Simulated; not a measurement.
Species: Cf VI. Configuration: [Rn] 5f7. All-electron calculation, Dirac Kohn-Sham, PBE, spin-unpolarised, spherical densities, finite nucleus; open shells fill j = l - 1/2 first; Fermi nuclear charge, rms radius 5.84 fm (estimated from 0.836 A^(1/3) + 0.57 fm). Program: a radial shooting solver on a logarithmic mesh with Libxc functionals.

Normalised radial functions P(r) = r R(r) (large component), r in bohr:

r            6s1/2    6p1/2
0.0005912   0.0632   0.0108
0.0006828   0.0692   0.0122
0.0007949   0.0759   0.0139
0.000918    0.0827   0.0158
0.00106     0.0899   0.0179
0.001224    0.0974   0.0203
0.001414    0.1051   0.0230
0.001646    0.1134   0.0264
0.001901    0.1212   0.0301
0.002196    0.1287   0.0344
0.002536    0.1358   0.0394
0.002928    0.1420   0.0452
0.003382    0.1469   0.0519
0.003937    0.1501   0.0600
0.004547    0.1507   0.0690
0.005251    0.1482   0.0792
0.006064    0.1418   0.0908
0.007004    0.1307   0.1039
0.008153    0.1131   0.1191
0.009416    0.0901   0.1346
0.01087     0.0605   0.1508
0.01256     0.0244   0.1671
0.0145     -0.0176   0.1822
0.01688    -0.0665   0.1953
0.0195     -0.1143   0.2029
0.02252    -0.1595   0.2032
0.02601    -0.1966   0.1934
0.03004    -0.2190   0.1705
0.03497    -0.2193   0.1294
0.04038    -0.1911   0.0734
0.04664    -0.1319   0.0021
0.05386    -0.0436  -0.0797
0.0622      0.0649  -0.1628
0.07184     0.1769  -0.2337
0.08363     0.2720  -0.2767
0.09658     0.3116  -0.2699
0.1115      0.2788  -0.2056
0.1288      0.1654  -0.0846
0.1488     -0.0129   0.0757
0.1732     -0.2245   0.2476
0.2        -0.3810   0.3629
0.231      -0.4290   0.3845
0.2668     -0.3297   0.2861
0.3081     -0.0928   0.0778
0.3587      0.2327  -0.2039
0.4142      0.5005  -0.4422
0.4784      0.6181  -0.5638
0.5525      0.5204  -0.5102
0.6381      0.2156  -0.2762
0.7428     -0.2384   0.1061
0.8578     -0.6634   0.4975
0.9907     -0.9682   0.8177
1.144      -1.0912   0.9999
1.321      -1.0344   1.0231
1.526      -0.8492   0.9106
1.777      -0.5956   0.7020
2.052      -0.3700   0.4827
2.369      -0.1992   0.2917
2.736      -0.0918   0.1536
3.16       -0.0356   0.0691
3.679      -0.0105   0.0245
4.249      -0.0026   0.0074
4.907      -0.0005   0.0018

6s1/2: eigenvalue -115.46 eV, 5 radial nodes at r = 0.0137, 0.0572, 0.147, 0.322, 0.688 bohr, <r> = 1.26 bohr, 90 % of the charge inside 1.77 bohr. 6p1/2: eigenvalue -92.180 eV, 4 radial nodes at r = 0.0468, 0.139, 0.322, 0.714 bohr, <r> = 1.37 bohr, 90 % of the charge inside 1.95 bohr.

Run time: the run behind this needed 0.22 s of wall time on one thread (processor not recorded).
